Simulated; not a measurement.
The numbers below are computed, except where a source is named.
Exchange energies: the exact (Fock) value of the Kohn-Sham orbitals and density-functional approximations, as 100 (|E| - |E exact|)/|E exact|, negative where the magnitude is too small. Species: Ac2+ [Rn] 7s1; Mg [Ne] 3s2. Level of theory: non-relativistic Kohn-Sham, LDA (Slater exchange, Perdew-Wang correlation), spin-polarised, spherical densities, point nucleus (a radial shooting solver on a logarithmic mesh with Libxc functionals). Every spin shell is full or empty, so the densities are truly spherical. Functionals are evaluated on that one density, not self-consistently.

functional           Ac2+        Mg
exact (hartree)  -407.973  -15.9138
LDA                 -3.67     -8.49
B88                 +0.03     +0.20
revPBE              -0.30     +0.16
RPBE                -0.27     +0.34
SOGGA               -1.77     -3.60
B86b                -0.04     +0.33
EV93                -0.58     +1.93
TPSS                -0.49     +0.48
r2SCAN              -0.24     +0.16
Tao-Mo              -0.87     +0.21
MVS                 +0.02     -0.10

Timing: of two timed runs behind this, the shorter needed 0.19 s of wall time and the longer 0.45 s, on one thread (processor not recorded).
